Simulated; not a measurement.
Values are calculated unless marked as measured or tabulated.
All-electron atom: Mc I in [Rn] 5f14 6d8 7s2 7p5 (a chosen configuration; the ground configuration is not known).

Level of theory: Dirac Kohn-Sham, PBE, spin-unpolarised, spherical densities, finite nucleus; open shells fill j = l - 1/2 first; Fermi nuclear charge, rms radius 6.1 fm (estimated from 0.836 A^(1/3) + 0.57 fm) (a radial shooting solver on a logarithmic mesh with Libxc functionals).

Energy parts (hartree):
part                        energy
total                  -50978.6861
kinetic                 75160.1279
electron-nucleus      -143340.8321
Hartree                 17944.6570
exchange-correlation     -742.6388

Orbitals (lengths in bohr, moments of r in powers of bohr; <r^-3> diverges for s and p1/2; r(max) is where P^2 peaks):
orbital	occ.	eigenvalue (hartree)	<r^-3>	r(max)	small-component weight
1s1/2	2	-7566.706	-	0.004892	2.20e-01
2s1/2	2	-1558.437	-	0.03282	5.49e-02
2p1/2	2	-1523.813	-	0.02088	5.58e-02
2p3/2	4	-1058.996	82240	0.03349	4.11e-02
3s1/2	2	-420.5421	-	0.09505	1.93e-02
3p1/2	2	-402.4939	-	0.08598	1.95e-02
3p3/2	4	-289.5835	22660	0.1103	1.51e-02
3d3/2	4	-260.2612	4114	0.08315	1.50e-02
3d5/2	6	-241.6716	2668	0.08898	1.41e-02
4s1/2	2	-122.0744	-	0.2108	7.58e-03
4p1/2	2	-112.9773	-	0.2047	7.54e-03
4p3/2	4	-80.52245	6732	0.2489	5.85e-03
4d3/2	4	-66.17023	1202	0.2348	5.61e-03
4d5/2	6	-61.09271	749.5	0.2459	5.28e-03
4f5/2	6	-42.29860	205.7	0.2002	4.92e-03
4f7/2	8	-40.79151	185.2	0.2049	4.78e-03
5s1/2	2	-32.83715	-	0.4187	2.92e-03
5p1/2	2	-28.67384	-	0.4210	2.82e-03
5p3/2	4	-19.20372	1959	0.5030	2.13e-03
5d3/2	4	-13.08740	319.1	0.5175	1.88e-03
5d5/2	6	-11.77326	194.7	0.5399	1.75e-03
5f5/2	6	-4.49280	41.19	0.5726	1.32e-03
5f7/2	8	-4.20068	36.46	0.5845	1.27e-03
6s1/2	2	-6.68302	-	0.8200	9.14e-04
6p1/2	2	-5.11131	-	0.8546	8.20e-04
6p3/2	4	-2.97560	417.3	1.041	5.52e-04
6d3/2	4	-1.10415	48.81	1.204	3.65e-04
6d5/2	4	-0.90952	28.28	1.271	3.23e-04
7s1/2	2	-0.79354	-	1.776	1.82e-04
7p1/2	2	-0.40967	-	2.005	1.29e-04
7p3/2	3	-0.16730	39.25	2.674	6.26e-05

The highest occupied level is 7p3/2 at -4.553 eV. The electron density at the nucleus is 4.61e+07 e/bohr^3. Summed over all electrons, <r^2> = 100.6 bohr^2, which gives a Langevin (diamagnetic) susceptibility term of -79.6 x 10^-6 cm^3/mol. The density falls to 0.001 e/bohr^3 at r = 4.96 bohr.

Cost: the run behind this took 0.26 s of wall time on one thread (processor not recorded).
